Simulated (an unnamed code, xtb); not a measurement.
**C4H6AlNO: which of two structures lies lower**

We compare X, a singlet given by its coordinates, with Y, a singlet given by its coordinates. Both are isolated molecules in the gas phase, relaxed with PBE-D3(BJ)/def2-SVP.

X (Å):

```tsv
atom	x (Å)	y (Å)	z (Å)
C	-2.3092	0.4778	-1.4199
C	1.4167	-1.8702	-0.1674
C	0.0953	-2.3184	-0.1939
C	1.5840	-0.8871	-1.1527
Al	-1.1684	-0.9724	-2.0732
N	-1.0354	-2.3876	-0.5523
O	0.6551	-0.4734	-1.9459
H	-1.9846	0.8473	-0.4248
H	-2.2979	1.3432	-2.1166
H	-3.3654	0.1483	-1.3261
H	-1.3729	-1.7905	-3.4276
H	2.2086	-2.2200	0.5014
H	2.5852	-0.4213	-1.2714
```

Close contacts (Å): C1–Al5 1.96, C2–C3 1.40, C2–C4 1.40, C3–N6 1.19, C4–O7 1.29, Al5–N6 2.08, Al5–O7 1.89, C1–H8 1.11, C1–H9 1.11, C1–H10 1.11, C2–H12 1.09, C4–H13 1.11, Al5–H11 1.60.

Y (Å):

```xyz
13

C     0.7971    2.2284   -2.1151
C     0.9502    0.8010   -1.9089
C     1.1878   -1.0030    3.0603
C     1.8880   -0.1019    2.3460
Al    0.3657    0.4836   -0.0377
N     0.6424    3.3906   -2.1950
O     1.6837    0.2161    1.0447
H     0.3260    0.2373   -2.6340
H     2.0090    0.4962   -2.0400
H    -1.1431    0.5150    0.4507
H     1.4542   -1.1925    4.1091
H     0.3503   -1.5708    2.6246
H     2.7396    0.4458    2.7922
```

Close contacts (Å): C1–C2 1.45, C1–N6 1.18, C2–Al5 1.99, C3–C4 1.35, C4–O7 1.36, Al5–O7 1.73, C2–H8 1.11, C2–H9 1.11, C3–H11 1.10, C3–H12 1.10, C4–H13 1.11, Al5–H10 1.59.

Question: Estimate which is lower in electronic energy at CCSD(T)/def2-SVP + ΔMP2/def2-TZVPP, and by roughly how much.

Answer: The CCSD(T)/def2-SVP + ΔMP2/def2-TZVPP calculation puts structure X lower, by 0.620 eV.

The same difference at several levels:

| level | geometry | E(Y) − E(X) (eV) | departure from the last row (eV) | job, with rough time for the two |
| --- | --- | --- | --- | --- |
| PBE-D3(BJ)/def2-SVP | PBE-D3(BJ)/def2-SVP | +0.985 | +0.365 | optimisation, 6.7 min |
| HF/def2-SVP | PBE-D3(BJ)/def2-SVP | +0.496 | −0.124 | part of the CCSD(T) run |
| MP2/def2-SVP | PBE-D3(BJ)/def2-SVP | +0.754 | +0.134 | part of the CCSD(T) run |
| CCSD(T)/def2-SVP | PBE-D3(BJ)/def2-SVP | +0.677 | +0.058 | single point |
| CCSD(T)/def2-SVP + ΔMP2/def2-TZVPP | PBE-D3(BJ)/def2-SVP | +0.620 |  | single point, 3.3 min |

The levels shown agree on the order. The largest departure from CCSD(T)/def2-SVP + ΔMP2/def2-TZVPP is that of PBE-D3(BJ)/def2-SVP, 0.365 eV. A small imaginary or near-zero mode remains, so no thermal terms are given. Levels run at GFN2-xTB geometries aren't shown. The last row adds to CCSD(T) the change of the MP2 difference between the two basis sets, here −0.058 eV.

The correlated steps freeze 11 core orbitals. Run with the unnamed code, xtb 6.7.1; the last row on 2 threads of AMD EPYC (Zen 3) on a shared host.

Wall-clock times with 13 atoms in the input: unnamed code (10 runs), 0.65 s to 4.4 min each. They ran on 2 threads of AMD EPYC (Zen 3). Each time covers all that its run computed. The machines were shared with other jobs. The unnamed code was a development build.
